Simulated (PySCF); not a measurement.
# Computed properties of Ga(H)3(OH2) (GaH5O), SMILES O.[GaH3] (of its parts, which are bonded in the computed structure), neutral, multiplicity 1

Ga(H)3(OH2) (GaH5O), SMILES O.[GaH3] (of its parts, which are bonded in the computed structure), neutral, multiplicity 1. The structure is a stationary point at B3LYP-D3(BJ)/def2-TZVP. Other conformers were not sampled. All values are computed for the isolated molecule unless a solvent is named; none is compared with measurement here.

**Structure.** The optimised structure has Cs symmetry. All 15 harmonic modes at B3LYP-D3(BJ)/def2-TZVP (PySCF) are real, so it is a minimum.

**Vibrations.** The strongest infrared lines (harmonic, unscaled, degenerate partners summed) lie at 1902 cm⁻¹ (332 km/mol, H 98 %), 753 cm⁻¹ (207 km/mol, H 97 %), 755 cm⁻¹ (182 km/mol, H 97 %). The softest mode is at 65 cm⁻¹ and the zero-point energy is 27.7 kcal/mol.

**Electronic structure.** HF/def2-TZVPD (PySCF) places the frontier levels at -10.87 and 1.07 eV, a gap of 11.94 eV, and gives a dipole moment of 3.74 D and a mean polarisability of 39.6 bohr³.

**Excitations.** TDDFT-ωB97X/def2-SVPD (PySCF) has S1 at 6.35 eV (195 nm, f = 0.007, weak); the most intense of the 10 singlets computed lies at 9.18 eV (f = 0.59). T1 (TDA) is at 6.05 eV. No vertical singlet excitation falls in the visible range (under 3.1 eV).

**NMR.** GIAO shifts at PBE0/pcSseg-2 (PySCF) (non-relativistic, atoms alike by connectivity averaged): ¹H from 2.3 to 5.3 ppm against TMS.
